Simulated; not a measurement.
Values are calculated unless marked as measured or tabulated.
Species: Fm3.875+. Configuration: [Xe] 4f14 5d10 5f11 6s1.125 6p6 (fractional occupations, a model configuration).

Level of theory: Dirac Kohn-Sham, LDA (Slater exchange, Perdew-Wang correlation), spin-unpolarised, spherical densities, point nucleus; open shells fill j = l - 1/2 first (a radial shooting solver on a logarithmic mesh with Libxc functionals).

Energy parts (hartree):
| part | energy |
|---|---|
| total | -34901.4218 |
| kinetic | 45249.9725 |
| electron-nucleus | -92310.7555 |
| Hartree | 12702.2174 |
| exchange-correlation | -542.8562 |

Orbitals (lengths in bohr, moments of r in powers of bohr):
orbital   occ.  eigenvalue (hartree)   <1/r>  small-component weight
1s1/2        2             -5237.133   144.9                1.56e-01
2s1/2        2             -1011.799   37.33                3.74e-02
2p1/2        2             -977.8683   37.14                3.75e-02
2p3/2        4             -762.8735   25.11                3.05e-02
3s1/2        2             -263.1269   13.40                1.30e-02
3p1/2        2             -247.7847   13.27                1.29e-02
3p3/2        4             -197.1652   10.07                1.08e-02
3d3/2        4             -173.8430   9.976                1.07e-02
3d5/2        6             -164.1300   9.395                1.03e-02
4s1/2        2             -71.30019   5.742                4.86e-03
4p1/2        2             -64.24457   5.619                4.76e-03
4p3/2        4             -50.49299   4.520                3.95e-03
4d3/2        4             -39.58012   4.350                3.73e-03
4d5/2        6             -37.14366   4.145                3.55e-03
4f5/2        6             -22.74758   3.908                3.21e-03
4f7/2        8             -22.07071   3.831                3.13e-03
5s1/2        2             -17.64227   2.610                1.70e-03
5p1/2        2             -14.73614   2.493                1.59e-03
5p3/2        4             -11.14957   2.070                1.28e-03
5d3/2        4              -6.95524   1.853                1.07e-03
5d5/2        6              -6.42496   1.769                9.98e-04
5f5/2        6              -1.82057   1.285                5.62e-04
5f7/2        5              -1.74153   1.250                5.36e-04
6s1/2    1.125              -3.77617   1.101                4.26e-04
6p1/2        2              -2.88535  0.9880                3.50e-04
6p3/2        4              -2.27543  0.8173                2.56e-04

The highest occupied level is 5f7/2 at -47.389 eV. Summed over all electrons, <r^2> = 44.95 bohr^2, which gives a Langevin (diamagnetic) susceptibility term of -35.6 x 10^-6 cm^3/mol.

Time and hardware: the run behind this took 0.21 s (wall time) on one thread (processor not recorded).
